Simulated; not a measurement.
Gas-phase electronic energies from the program, PBE0-D4/def2-TZVP geometries. CCSD(T)/CBS adds triple-zeta CCSD(T) − MP2 to the extrapolated MP2 energy (def2 sets, frozen cores). Functionals use def2-TZVPP. B3LYP here is the variant with VWN-RPA as its local correlation; programs differ in this. For Ge, Se outer-core shells are correlated without core-valence functions, which leaves a few kJ/mol of doubt a bond. Scalar relativity is left out up to krypton. One conformer a species, not always the lowest.

Consider the substitution at a C–Si bond: `B[SiH](C)CF` + `[CH3][GeH]([OH])[SeH]` → `C[O][GeH]([CH3])[SeH]` + `B[SiH2]CF`.

| level | ΔE (kJ/mol) | difference from CCSD(T)/CBS |
| --- | --- | --- |
| r2SCAN-D4 | 101.2 | -0.1 |
| B3LYP-D4 | 94.1 | -7.2 |
| B2PLYP | 97.9 | -3.4 |
| PBE | 98.3 | -3.0 |
| r2SCAN | 101.5 | 0.2 |
| B3LYP | 95.2 | -6.1 |
| HF/def2-TZVPP | 90.5 | -10.8 |
| SCS-MP2/def2-TZVPP | 97.7 | -3.6 |
| MP2/def2-QZVPP | 106.4 | 5.1 |
| HF/CBS(def2) | 90.4 | -10.9 |
| CCSD(T)/CBS | 101.3 | 0 |

Largest T1 diagnostic among the species: 0.012.

In def2-TZVPP, CCSD(T) changes the Hartree–Fock value by +7.0 kJ/mol (the triples alone add −0.0 kJ/mol) and MP2 changes it by +13.7 kJ/mol.

CCSD(T)/CBS has its own doubt, a few kJ/mol and more with outer-core shells, so smaller differences from it don't rank the levels.

Wall times of runs on species here (10 to 13 atoms): PBE0-D4/def2-TZVPP single point (4 runs), 3.1 to 15 s each on 2 to 4 threads, plus one NVIDIA H100 GPU for one of the runs; CCSD(T)/def2-TZVPP single point (4 runs), 23 s to 4.4 min each on 2 to 4 threads, plus one NVIDIA H100 GPU for one of the runs. They ran on various AMD EPYC and Arm Neoverse processors. The hosts and some GPUs were shared, and the program was a development build.
